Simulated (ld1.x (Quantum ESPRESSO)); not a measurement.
**Pseudopotential generation for copper: TM, LDA (PZ), scalar-relativistic.**

| Property | Result |
| --- | --- |
| Element | copper (Cu) |
| Generator | ld1.x (Quantum ESPRESSO) 7.5 |
| Type | norm-conserving Troullier–Martins (Kleinman–Bylander form) |
| Functional | LDA (PZ) |
| Relativity | scalar-relativistic |
| Frozen core | [Ne] |
| Valence charge | 19 |
| Reference configuration | 3s2 3p6 3d10 4s0.5 4p0 (charge +0.5) |
| Partial waves | 3s (bound): rc 0.80 bohr; 3p (bound): rc 0.85 bohr; 3d (bound): rc 0.75 bohr |
| Local potential | all-electron potential smoothed inside 0.85 bohr (lloc = -2) |
| Core correction | Bessel-smoothed model core inside 0.45 bohr |

Occupied shells without a wave of their own: 4s. They enter only through the test configuration that unscreens the potential, and ld1.x also counts them in the model core charge.

All-electron outer shells of the reference configuration (LDA (PZ), scalar-relativistic, ld1.x):

```csv
shell,level (eV),outermost node (bohr),outermost maximum (bohr)
2p,-920.47,–,0.16
3s,-118.28,0.29,0.61
3p,-76.18,0.26,0.62
3d,-9.46,–,0.60
4s,-8.40,0.89,2.19
4p,-3.55,0.97,2.99
```

Calculated quality:

| Item | Value |
| --- | --- |
| Cutoffs needed | over 300 Ry and over 300 Ry (the cutoffs (Ry, on a coarse ladder) from which the occupation-weighted sum of valence levels, in a spherical-Bessel basis at the reference potential, stays within 10 and 1 mRy of its value at 400 Ry) |
| Ghost test | no extra level below or beside the all-electron valence levels (s, p, d, f tested) (spherical-Bessel basis up to 400 Ry, 20 bohr box) |
| Largest excitation error | -128 meV (all-electron minus pseudo) for 3s2 3p6 3d9 4s0 4p0, out of 7 test configurations |

ld1.x takes every shell without a wave as core, so the model core holds the 4s electrons as well and exchange and correlation see them twice. This cancels in the reference configuration, but the file is broken for other ones, and its errors say nothing about a proper core correction.

Generation and tests took about 2.5 s on one core of a shared server CPU.
